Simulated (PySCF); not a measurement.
PySCF input file for AlH2O2, SMILES [OH][Al][OH], multiplicity 2, PBE/def2-TZVPD. The structure is a stationary point at PBE-D3(BJ)/def2-TZVP. The spin state was assumed, not searched. The isomer is the one that the SMILES or the coordinates give; other isomers of the formula were not compared. Other conformers were not sampled.

```python
import numpy as np
from pyscf import gto, scf, dft, lo
from pyscf.data import radii
from pyscf.prop.polarizability import uks as pol

mol = gto.M(
    atom='''
    Al    0.00000000   -0.00000000    0.51238286
    O    -0.00000000   -1.53467939   -0.26294888
    H     0.00000001   -1.63653304   -1.22689759
    O     0.00000000    1.53467940   -0.26294887
    H    -0.00000000    1.63653306   -1.22689758
    ''',
    basis='def2-TZVPD',
    charge=0,
    spin=1,
    max_memory=1600,
    verbose=4,
)
mf = dft.UKS(mol, xc='pbe').density_fit(auxbasis='def2-universal-jkfit')
mf.grids.level = 3
mf.conv_tol = 1e-10
mf.max_cycle = 100
mf.kernel()
fine, coarse = mf.grids, dft.Grids(mol).set(level=1).build(with_non0tab=True)
for _ in range(3):  # follow internal instabilities
    mf.grids = coarse
    mo, _, stable, _ = mf.stability(return_status=True, nroots=4)
    mf.grids = fine
    if stable:
        break
    mf.kernel(mf.make_rdm1(mo, mf.mo_occ))
mf.analyze()

# [left out here: the lines that compute and print the populations, bond orders and multipoles]
```

It prints:

```
PySCF version 2.14.0

[INPUT] verbose = 4
[INPUT] num. atoms = 5
[INPUT] num. electrons = 31
[INPUT] charge = 0
[INPUT] spin (= nelec alpha-beta = 2S) = 1
[INPUT] symmetry False subgroup None
[INPUT] Mole.unit = angstrom
[INPUT] Symbol           X                Y                Z      unit          X                Y                Z       unit  Magmom
[INPUT]  1 Al     0.000000000000   0.000000000000   0.512382860000 AA    0.000000000000   0.000000000000   0.968263276321 Bohr   0.0
[INPUT]  2 O      0.000000000000  -1.534679390000  -0.262948880000 AA    0.000000000000  -2.900123736115  -0.496901367961 Bohr   0.0
[INPUT]  3 H      0.000000010000  -1.636533040000  -1.226897590000 AA    0.000000018897  -3.092599239402  -2.318500427989 Bohr   0.0
[INPUT]  4 O      0.000000000000   1.534679400000  -0.262948870000 AA    0.000000000000   2.900123755012  -0.496901349064 Bohr   0.0
[INPUT]  5 H      0.000000000000   1.636533060000  -1.226897580000 AA    0.000000000000   3.092599277196  -2.318500409092 Bohr   0.0

nuclear repulsion = 92.261592868032
number of shells = 53
number of NR pGTOs = 201
number of NR cGTOs = 141
basis = def2-TZVPD
ecp = {}


[settings echo left out]
init E= -394.005889734106
  alpha nocc = 16  HOMO = -0.180404582698216  LUMO = -0.0626851340376382
  beta  nocc = 15  HOMO = -0.425740222036668  LUMO = -0.180404582698216

WARN: HOMO -0.180404582698216 >= LUMO -0.180404582698216

cycle= 1 E= -393.613743001697  delta_E= 0.392  |g|= 0.931  |ddm|= 1.42
  alpha nocc = 16  HOMO = -0.0473511292159576  LUMO = 0.0141791270942077
  beta  nocc = 15  HOMO = -0.0536014704667329  LUMO = -0.0442108019285752
  HOMO = -0.047351129216  LUMO = -0.0442108019286  gap/eV = 0.08545
cycle= 2 E= -390.798089914579  delta_E= 2.82  |g|= 2.47  |ddm|= 2.01
  alpha nocc = 16  HOMO = -0.168043391774475  LUMO = -0.0377702916089525
  beta  nocc = 15  HOMO = -0.319004479489239  LUMO = -0.123778509017406
  HOMO = -0.168043391774  LUMO = -0.123778509017  gap/eV = 1.20451
[...]
spin_pop of  0 Al 4f+2      0.00021
spin_pop of  0 Al 4f+3     -0.00008
spin_pop of  1 O 1s        0.00000
spin_pop of  1 O 2s        0.01626
spin_pop of  1 O 3s        0.00030
spin_pop of  1 O 4s        0.00073
spin_pop of  1 O 5s        0.00145
spin_pop of  1 O 6s        0.00052
spin_pop of  1 O 2px      -0.00999
spin_pop of  1 O 2py       0.01918
spin_pop of  1 O 2pz       0.00289
spin_pop of  1 O 3px      -0.00012
spin_pop of  1 O 3py      -0.00002
spin_pop of  1 O 3pz       0.00114
spin_pop of  1 O 4px       0.00001
spin_pop of  1 O 4py       0.00052
spin_pop of  1 O 4pz       0.00005
spin_pop of  1 O 5px      -0.00000
spin_pop of  1 O 5py       0.00004
spin_pop of  1 O 5pz      -0.00000
spin_pop of  1 O 3dxy      0.00001
spin_pop of  1 O 3dyz      0.00009
spin_pop of  1 O 3dz^2    -0.00001
spin_pop of  1 O 3dxz     -0.00002
spin_pop of  1 O 3dx2-y2    0.00012
spin_pop of  1 O 4dxy     -0.00002
spin_pop of  1 O 4dyz      0.00007
spin_pop of  1 O 4dz^2     0.00007
spin_pop of  1 O 4dxz     -0.00001
spin_pop of  1 O 4dx2-y2    0.00002
spin_pop of  1 O 5dxy     -0.00000
spin_pop of  1 O 5dyz      0.00001
spin_pop of  1 O 5dz^2     0.00001
spin_pop of  1 O 5dxz     -0.00002
spin_pop of  1 O 5dx2-y2   -0.00000
spin_pop of  1 O 4f-3      0.00001
spin_pop of  1 O 4f-2      0.00000
spin_pop of  1 O 4f-1      0.00001
spin_pop of  1 O 4f+0      0.00001
spin_pop of  1 O 4f+1      0.00000
spin_pop of  1 O 4f+2      0.00001
spin_pop of  1 O 4f+3      0.00000
spin_pop of  2 H 1s        0.02155
spin_pop of  2 H 2s        0.00059
spin_pop of  2 H 3s        0.00005
spin_pop of  2 H 2px      -0.00008
spin_pop of  2 H 2py      -0.00003
spin_pop of  2 H 2pz       0.00022
spin_pop of  2 H 3px      -0.00001
spin_pop of  2 H 3py       0.00016
spin_pop of  2 H 3pz       0.00053
spin_pop of  3 O 1s        0.00000
spin_pop of  3 O 2s        0.01626
spin_pop of  3 O 3s        0.00030
spin_pop of  3 O 4s        0.00073
spin_pop of  3 O 5s        0.00145
spin_pop of  3 O 6s        0.00052
spin_pop of  3 O 2px      -0.00999
spin_pop of  3 O 2py       0.01918
spin_pop of  3 O 2pz       0.00289
spin_pop of  3 O 3px      -0.00012
spin_pop of  3 O 3py      -0.00002
spin_pop of  3 O 3pz       0.00114
spin_pop of  3 O 4px       0.00001
spin_pop of  3 O 4py       0.00052
spin_pop of  3 O 4pz       0.00005
spin_pop of  3 O 5px      -0.00000
spin_pop of  3 O 5py       0.00004
spin_pop of  3 O 5pz      -0.00000
spin_pop of  3 O 3dxy      0.00001
spin_pop of  3 O 3dyz      0.00009
spin_pop of  3 O 3dz^2    -0.00001
spin_pop of  3 O 3dxz     -0.00002
spin_pop of  3 O 3dx2-y2    0.00012
spin_pop of  3 O 4dxy     -0.00002
spin_pop of  3 O 4dyz      0.00007
spin_pop of  3 O 4dz^2     0.00007
spin_pop of  3 O 4dxz     -0.00001
spin_pop of  3 O 4dx2-y2    0.00002
spin_pop of  3 O 5dxy     -0.00000
spin_pop of  3 O 5dyz      0.00001
spin_pop of  3 O 5dz^2     0.00001
spin_pop of  3 O 5dxz     -0.00002
spin_pop of  3 O 5dx2-y2   -0.00000
spin_pop of  3 O 4f-3      0.00001
spin_pop of  3 O 4f-2      0.00000
spin_pop of  3 O 4f-1      0.00001
spin_pop of  3 O 4f+0      0.00001
spin_pop of  3 O 4f+1      0.00000
spin_pop of  3 O 4f+2      0.00001
spin_pop of  3 O 4f+3      0.00000
spin_pop of  4 H 1s        0.02155
spin_pop of  4 H 2s        0.00059
spin_pop of  4 H 3s        0.00005
spin_pop of  4 H 2px      -0.00008
spin_pop of  4 H 2py      -0.00003
spin_pop of  4 H 2pz       0.00022
spin_pop of  4 H 3px      -0.00001
spin_pop of  4 H 3py       0.00016
spin_pop of  4 H 3pz       0.00053
 ** Mulliken Spin Density (per atom)  **
spin density of  0 Al =      0.88742
spin density of  1 O =      0.03330
spin density of  2 H =      0.02299
spin density of  3 O =      0.03330
spin density of  4 H =      0.02299
 ** Mulliken pop alpha/beta on meta-lowdin orthogonal AOs **
 ** Mulliken pop       alpha | beta **
pop of  0 Al 1s        0.99999 | 0.99998
pop of  0 Al 2s        0.99974 | 0.99952
pop of  0 Al 3s        0.76095 | 0.22927
pop of  0 Al 4s        0.00480 | 0.00155
pop of  0 Al 5s        0.00026 | 0.00016
pop of  0 Al 6s        0.00051 | 0.00013
pop of  0 Al 2px       0.99983 | 0.99986
pop of  0 Al 2py       0.99988 | 0.99989
pop of  0 Al 2pz       0.99988 | 0.99986
pop of  0 Al 3px       0.15206 | 0.13108
pop of  0 Al 3py       0.17009 | 0.16736
pop of  0 Al 3pz       0.38927 | 0.06976
pop of  0 Al 4px       0.00129 | 0.00110
pop of  0 Al 4py       0.00435 | 0.00433
pop of  0 Al 4pz       0.00193 | 0.00138
pop of  0 Al 5px       0.00013 | 0.00008
pop of  0 Al 5py       0.00004 | 0.00005
pop of  0 Al 5pz       0.00021 | 0.00014
pop of  0 Al 6px       0.00004 | 0.00005
pop of  0 Al 6py       0.00047 | 0.00049
pop of  0 Al 6pz       0.00008 | 0.00007
pop of  0 Al 3dxy      0.00802 | 0.00729
pop of  0 Al 3dyz      0.00328 | 0.00358
pop of  0 Al 3dz^2     0.00494 | 0.00267
pop of  0 Al 3dxz      0.00180 | 0.00307
pop of  0 Al 3dx2-y2    0.00791 | 0.00180
pop of  0 Al 4dxy      0.00011 | 0.00010
pop of  0 Al 4dyz      0.00030 | 0.00030
pop of  0 Al 4dz^2     0.00015 | 0.00013
pop of  0 Al 4dxz      0.00000 | 0.00000
pop of  0 Al 4dx2-y2    0.00023 | 0.00022
pop of  0 Al 5dxy      0.00016 | 0.00015
pop of  0 Al 5dyz      0.00097 | 0.00097
pop of  0 Al 5dz^2     0.00029 | 0.00027
pop of  0 Al 5dxz      0.00000 | 0.00000
pop of  0 Al 5dx2-y2    0.00019 | 0.00023
pop of  0 Al 4f-3      0.00016 | 0.00016
pop of  0 Al 4f-2      0.00017 | 0.00027
pop of  0 Al 4f-1      0.00041 | 0.00047
pop of  0 Al 4f+0      0.00017 | 0.00004
pop of  0 Al 4f+1      0.00003 | 0.00002
pop of  0 Al 4f+2      0.00049 | 0.00028
pop of  0 Al 4f+3      0.00029 | 0.00038
pop of  1 O 1s        0.99997 | 0.99997
pop of  1 O 2s        0.83351 | 0.81725
pop of  1 O 3s        0.00132 | 0.00102
pop of  1 O 4s        0.00127 | 0.00054
pop of  1 O 5s        0.00184 | 0.00038
pop of  1 O 6s        0.00061 | 0.00009
pop of  1 O 2px       0.91104 | 0.92102
pop of  1 O 2py       0.90146 | 0.88228
pop of  1 O 2pz       0.72918 | 0.72629
pop of  1 O 3px       0.00253 | 0.00266
pop of  1 O 3py       0.00212 | 0.00214
pop of  1 O 3pz       0.00241 | 0.00127
pop of  1 O 4px       0.00027 | 0.00026
pop of  1 O 4py       0.00091 | 0.00039
pop of  1 O 4pz       0.00032 | 0.00027
pop of  1 O 5px       0.00068 | 0.00068
pop of  1 O 5py       0.00036 | 0.00032
pop of  1 O 5pz       0.00018 | 0.00019
pop of  1 O 3dxy      0.00074 | 0.00073
pop of  1 O 3dyz      0.00107 | 0.00099
pop of  1 O 3dz^2     0.00156 | 0.00157
pop of  1 O 3dxz      0.00030 | 0.00032
pop of  1 O 3dx2-y2    0.00116 | 0.00104
pop of  1 O 4dxy      0.00016 | 0.00017
pop of  1 O 4dyz      0.00037 | 0.00031
pop of  1 O 4dz^2     0.00013 | 0.00007
pop of  1 O 4dxz      0.00016 | 0.00016
pop of  1 O 4dx2-y2    0.00029 | 0.00027
pop of  1 O 5dxy      0.00001 | 0.00001
pop of  1 O 5dyz      0.00011 | 0.00010
pop of  1 O 5dz^2     0.00029 | 0.00028
pop of  1 O 5dxz      0.00014 | 0.00017
pop of  1 O 5dx2-y2    0.00020 | 0.00020
pop of  1 O 4f-3      0.00004 | 0.00003
pop of  1 O 4f-2      0.00003 | 0.00002
pop of  1 O 4f-1      0.00007 | 0.00006
pop of  1 O 4f+0      0.00026 | 0.00025
pop of  1 O 4f+1      0.00004 | 0.00004
pop of  1 O 4f+2      0.00007 | 0.00005
pop of  1 O 4f+3      0.00002 | 0.00002
pop of  2 H 1s        0.33397 | 0.31241
pop of  2 H 2s        0.00307 | 0.00248
pop of  2 H 3s        0.00273 | 0.00268
pop of  2 H 2px       0.00171 | 0.00179
pop of  2 H 2py       0.00142 | 0.00145
pop of  2 H 2pz       0.00074 | 0.00052
pop of  2 H 3px       0.00020 | 0.00021
pop of  2 H 3py       0.00042 | 0.00026
pop of  2 H 3pz       0.00060 | 0.00007
pop of  3 O 1s        0.99997 | 0.99997
pop of  3 O 2s        0.83351 | 0.81725
pop of  3 O 3s        0.00132 | 0.00102
pop of  3 O 4s        0.00127 | 0.00054
pop of  3 O 5s        0.00184 | 0.00038
pop of  3 O 6s        0.00061 | 0.00009
pop of  3 O 2px       0.91104 | 0.92102
pop of  3 O 2py       0.90146 | 0.88228
pop of  3 O 2pz       0.72918 | 0.72629
pop of  3 O 3px       0.00254 | 0.00266
pop of  3 O 3py       0.00212 | 0.00214
pop of  3 O 3pz       0.00241 | 0.00127
pop of  3 O 4px       0.00027 | 0.00026
pop of  3 O 4py       0.00091 | 0.00039
pop of  3 O 4pz       0.00032 | 0.00027
pop of  3 O 5px       0.00068 | 0.00068
pop of  3 O 5py       0.00036 | 0.00032
pop of  3 O 5pz       0.00018 | 0.00019
pop of  3 O 3dxy      0.00074 | 0.00073
pop of  3 O 3dyz      0.00107 | 0.00099
pop of  3 O 3dz^2     0.00156 | 0.00157
pop of  3 O 3dxz      0.00030 | 0.00032
pop of  3 O 3dx2-y2    0.00116 | 0.00104
pop of  3 O 4dxy      0.00016 | 0.00017
pop of  3 O 4dyz      0.00037 | 0.00031
pop of  3 O 4dz^2     0.00013 | 0.00007
pop of  3 O 4dxz      0.00016 | 0.00016
pop of  3 O 4dx2-y2    0.00029 | 0.00027
pop of  3 O 5dxy      0.00001 | 0.00001
pop of  3 O 5dyz      0.00011 | 0.00010
pop of  3 O 5dz^2     0.00029 | 0.00028
pop of  3 O 5dxz      0.00014 | 0.00017
pop of  3 O 5dx2-y2    0.00020 | 0.00020
pop of  3 O 4f-3      0.00004 | 0.00003
pop of  3 O 4f-2      0.00003 | 0.00002
pop of  3 O 4f-1      0.00007 | 0.00006
pop of  3 O 4f+0      0.00026 | 0.00025
pop of  3 O 4f+1      0.00004 | 0.00004
pop of  3 O 4f+2      0.00007 | 0.00005
pop of  3 O 4f+3      0.00002 | 0.00002
pop of  4 H 1s        0.33397 | 0.31241
pop of  4 H 2s        0.00307 | 0.00248
pop of  4 H 3s        0.00273 | 0.00268
pop of  4 H 2px       0.00171 | 0.00179
pop of  4 H 2py       0.00142 | 0.00145
pop of  4 H 2pz       0.00074 | 0.00052
pop of  4 H 3px       0.00020 | 0.00021
pop of  4 H 3py       0.00042 | 0.00026
pop of  4 H 3pz       0.00060 | 0.00007
In total            16.00000 | 15.00000
 [note: PySCF takes these on meta-Lowdin orbitals]
 ** Mulliken atomic charges   ( Nelec_alpha | Nelec_beta ) **
charge of  0Al =      0.85565  (     6.51589      5.62846 )
charge of  1O =     -0.76109  (     4.39720      4.36390 )
charge of  2H =      0.33327  (     0.34486      0.32187 )
charge of  3O =     -0.76109  (     4.39720      4.36389 )
charge of  4H =      0.33327  (     0.34486      0.32187 )
Dipole moment(X, Y, Z, Debye):  0.00000,  0.00001, -1.66453
Mulliken charges [ 0.2436 -0.3871  0.2653 -0.3871  0.2653] spin [0.8701 0.0609 0.004  0.0609 0.004 ]
lowdin charges [ 0.464 -0.248  0.016 -0.248  0.016] spin [0.6837 0.1469 0.0113 0.1469 0.0113]
meta_lowdin charges [ 0.8556 -0.7611  0.3333 -0.7611  0.3333] spin [0.8874 0.0333 0.023  0.0333 0.023 ]
bond order Al1-O2: Mayer 1.234, Wiberg (Lowdin) 1.771
bond order Al1-H3: Mayer 0.039, Wiberg (Lowdin) 0.182
bond order O2-H3: Mayer 0.940, Wiberg (Lowdin) 1.298
bond order Al1-O4: Mayer 1.234, Wiberg (Lowdin) 1.771
bond order O2-O4: Mayer -0.003, Wiberg (Lowdin) 0.242
bond order Al1-H5: Mayer 0.039, Wiberg (Lowdin) 0.182
bond order O4-H5: Mayer 0.940, Wiberg (Lowdin) 1.298
dipole / D [ 0.      0.     -1.6645] traceless quadrupole (Buckingham) / D A [[ 1.119  -0.     -0.    ]
 [-0.     -8.3708  0.    ]
 [-0.      0.      7.2518]]
ESP charges [ 0.5759 -0.6805  0.3925 -0.6805  0.3925]
Isotropic polarizability 46.3542594411
Polarizability anisotropy 4.29085893668
```

The calculation finished and met its thresholds.
